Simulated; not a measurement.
Reaction (ligand exchange at a Ga–C bond): `[NH2][GaH][CH2]S` + `CC(O)F` → `CC(F)[O][GaH][NH2]` + CH₃SH

Program: an electronic-structure code. Geometries: PBE0-D4/def2-TZVP. ΔE: electronic, gas phase. CCSD(T)/CBS is the MP2 limit (def2-TZVPP, def2-QZVPP) plus CCSD(T) − MP2 in def2-TZVPP, frozen cores. This one scheme is used for every species. DFT in def2-TZVPP. B3LYP here is the variant with VWN-RPA as its local correlation; programs differ in this. For Ga outer-core shells are correlated without core-valence functions, which leaves a few kJ/mol of doubt a bond. Scalar relativity is left out up to krypton. One conformer a species, not always the lowest.

CCSD(T)/CBS gives -17.3 kcal/mol.

(1) Another level gave -18.8 kcal/mol. Which?
A. PBE0/def2-TZVPP
B. B3LYP-D4/def2-TZVPP
C. BHLYP/def2-TZVPP
D. LDA (SPW92)/def2-TZVPP

Largest T1 diagnostic among the species: 0.013.

Results:

(1) B. B3LYP-D4 -18.8, PBE0 -16.6, BHLYP -19.9, LDA (SPW92) -15.3 kcal/mol.

Leaving LDA and LC-ωPBE aside and taking each functional with its dispersion term where it has one, the values, not all of them listed here, spread over 3.5 kcal/mol, from BHLYP-D4 to PBE-D4. LDA lies +0.8 kcal/mol from PBE without D4. At CCSD(T), def2-SVP lies −3.6 kcal/mol from the extrapolated value and def2-TZVPP −1.2 kcal/mol.

CCSD(T)/CBS has its own doubt, a few kJ/mol and more with outer-core shells, so smaller differences from it don't rank the levels.

Wall-clock times of runs on species here: PBE0-D4/def2-TZVP vibrational analysis (4 runs), 7.5 s to 3.9 min each. They ran on 2 to 4 threads of various AMD EPYC, Arm Neoverse and Intel Xeon processors, plus one NVIDIA H100 GPU for one of the runs. Shared hosts and GPUs; development build.
